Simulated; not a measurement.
Results of a calculation; reference values are marked as such.
All-electron atom: Ds in [Rn] 5f14 6d9 7s1 (a chosen configuration; the ground configuration is not known).

Level of theory: scalar-relativistic Kohn-Sham, PBEsol, spin-polarised, spherical densities, finite nucleus; open shells are filled with parallel spins first (spin-orbit coupling, left out, can overturn this in heavy ions); Fermi nuclear charge, rms radius 6.05 fm (estimated from 0.836 A^(1/3) + 0.57 fm) (a radial shooting solver on a logarithmic mesh with Libxc functionals).

Energy parts (eV):
total: -1215379.81
kinetic: 1583226.69
electron-nucleus: -3216949.34
Hartree: 436016.27
exchange-correlation: -17673.44

Orbitals (lengths in bohr, moments of r in powers of bohr; r(90%) holds 90 % of the orbital's charge):
\begin{tabular}{lrrrrr}
orbital & occ. & eigenvalue (eV) & <r> & r(90%) & <r^4> \\ \hline
1s up & 1 & -182861.6 & 0.01016 & 0.0193 & 6.996e-08 \\
1s down & 1 & -182861.6 & 0.01016 & 0.0193 & 6.996e-08 \\
2s up & 1 & -36886.64 & 0.04263 & 0.0674 & 8.625e-06 \\
2s down & 1 & -36886.60 & 0.04263 & 0.0674 & 8.625e-06 \\
2p up & 3 & -28084.63 & 0.04256 & 0.0700 & 0.00001010 \\
2p down & 3 & -28084.60 & 0.04256 & 0.0700 & 0.00001010 \\
3s up & 1 & -9828.947 & 0.1111 & 0.164 & 0.0003062 \\
3s down & 1 & -9828.928 & 0.1111 & 0.164 & 0.0003062 \\
3p up & 3 & -7473.999 & 0.1202 & 0.180 & 0.0004422 \\
3p down & 3 & -7473.980 & 0.1202 & 0.180 & 0.0004422 \\
3d up & 5 & -5985.528 & 0.1107 & 0.171 & 0.0003551 \\
3d down & 5 & -5985.502 & 0.1107 & 0.171 & 0.0003551 \\
4s up & 1 & -2770.956 & 0.2371 & 0.339 & 0.005741 \\
4s down & 1 & -2770.923 & 0.2371 & 0.339 & 0.005741 \\
4p up & 3 & -2008.281 & 0.2648 & 0.381 & 0.009144 \\
4p down & 3 & -2008.248 & 0.2648 & 0.381 & 0.009144 \\
4d up & 5 & -1441.744 & 0.2734 & 0.402 & 0.01113 \\
4d down & 5 & -1441.706 & 0.2734 & 0.402 & 0.01113 \\
4f up & 7 & -907.4599 & 0.2601 & 0.396 & 0.01027 \\
4f down & 7 & -907.4242 & 0.2601 & 0.396 & 0.01027 \\
5s up & 1 & -699.5158 & 0.4698 & 0.661 & 0.08445 \\
5s down & 1 & -699.4463 & 0.4698 & 0.661 & 0.08445 \\
5p up & 3 & -446.9754 & 0.5418 & 0.767 & 0.1527 \\
5p down & 3 & -446.9088 & 0.5418 & 0.767 & 0.1527 \\
5d up & 5 & -242.7443 & 0.6137 & 0.885 & 0.2675 \\
5d down & 5 & -242.6701 & 0.6137 & 0.885 & 0.2673 \\
6s up & 1 & -118.2273 & 0.9751 & 1.37 & 1.584 \\
6s down & 1 & -117.9796 & 0.9740 & 1.37 & 1.575 \\
5f up & 7 & -55.6869 & 0.7525 & 1.14 & 0.7566 \\
5f down & 7 & -55.5549 & 0.7516 & 1.14 & 0.7500 \\
6p up & 3 & -52.9314 & 1.231 & 1.76 & 4.270 \\
6p down & 3 & -52.4471 & 1.227 & 1.76 & 4.206 \\
7s up & 1 & -8.4583 & 2.628 & 3.87 & 98.01 \\
7s down & 0 & -7.4273 & 2.664 & 3.95 & 107.1 \\
6d up & 5 & -6.1274 & 1.941 & 3.02 & 38.82 \\
6d down & 4 & -5.2304 & 1.939 & 3.03 & 40.33 \\
\end{tabular}

The highest occupied level is 6d down at -5.230 eV. The configuration is held as typed, so some empty levels lie below it. The spin density at the nucleus is 1225 e/bohr^3 (1s 3, 2s -1, 3s 1, 4s 1, 5s 0, 6s -30, 7s 1251). Summed over all electrons, <r^2> = 79.29 bohr^2, which gives a Langevin (diamagnetic) susceptibility term of -62.8 x 10^-6 cm^3/mol. Spin moment in Bohr magnetons: 2. The density falls to 0.001 e/bohr^3 at r = 4.42 bohr.

Timing: the run behind this took 0.59 s (wall time) on one thread (processor not recorded).
